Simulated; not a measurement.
Results of a calculation; reference values are marked as such.
Isoelectronic series with 15 electrons, each ion in its NIST ground configuration. Code: a radial shooting solver on a logarithmic mesh with Libxc functionals. Model: Dirac Kohn-Sham, LDA (Slater exchange, Perdew-Wang correlation), spin-unpolarised, spherical densities, finite nucleus; open shells are shared between the two j in proportion to 2j + 1; Fermi nuclear charge, rms radius of each element as measured or else 0.836 A^(1/3) + 0.57 fm. Total energies (hartree) and orbital eigenvalues (hartree):

ion    configuration  E (hartree)      3p3/2      3p1/2      3s1/2
P       [Ne] 3s2 3p3   -340.78888   -0.20499   -0.20702   -0.51507
V8+     [Ne] 3s2 3p3   -924.25107   -6.93584   -6.97913   -7.96807
Ga16+   [Ne] 3s2 3p3  -1809.24639  -21.00064  -21.21292  -22.89647
Ag32+   [Ne] 3s2 3p3  -4521.24408  -70.83826  -72.43077  -75.59607
Cs40+   [Ne] 3s2 3p3   -6377.2093  -106.7494  -110.0759  -114.0534
Eu48+   [Ne] 3s2 3p3   -8594.1826  -150.1392  -156.4184  -161.2746
Lu56+   [Ne] 3s2 3p3  -11201.4887  -201.1572  -212.1857  -218.0039
Au64+   [Ne] 3s2 3p3  -14238.4069  -259.9814  -278.3577  -285.2406
Fr72+   [Ne] 3s2 3p3  -17757.4894  -326.8205  -356.2747  -364.3280

Cost: 9 timed runs behind this took 0.06 to 3.7 s of wall time each (median 0.06 s), on one thread of Intel Xeon Platinum 8375C. The hosts were shared with other jobs, which can slow a run.
